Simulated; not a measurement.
Values are calculated unless marked as measured or tabulated.
Es XXVIII, 72 electrons, occupied as [Xe] 4f14 5d4. Level of theory: scalar-relativistic Kohn-Sham, PBEsol, spin-polarised, spherical densities, point nucleus; open shells are filled with parallel spins first (spin-orbit coupling, left out, can overturn this in heavy ions) (a radial shooting solver on a logarithmic mesh with Libxc functionals).

X-ray form factor f0, the Fourier transform of the density (f0(0) = 72):

| sin(theta)/lambda (1/angstrom) | f0 (electrons) |
|---|---|
| 0.05 | 71.834 |
| 0.1 | 71.341 |
| 0.15 | 70.534 |
| 0.2 | 69.434 |
| 0.25 | 68.069 |
| 0.3 | 66.474 |
| 0.4 | 62.744 |
| 0.5 | 58.560 |
| 0.6 | 54.221 |
| 0.8 | 45.973 |
| 1 | 39.045 |
| 1.25 | 32.316 |
| 1.5 | 27.135 |
| 2 | 19.768 |

The run behind this took 0.26 s of wall time on one thread (processor not recorded).
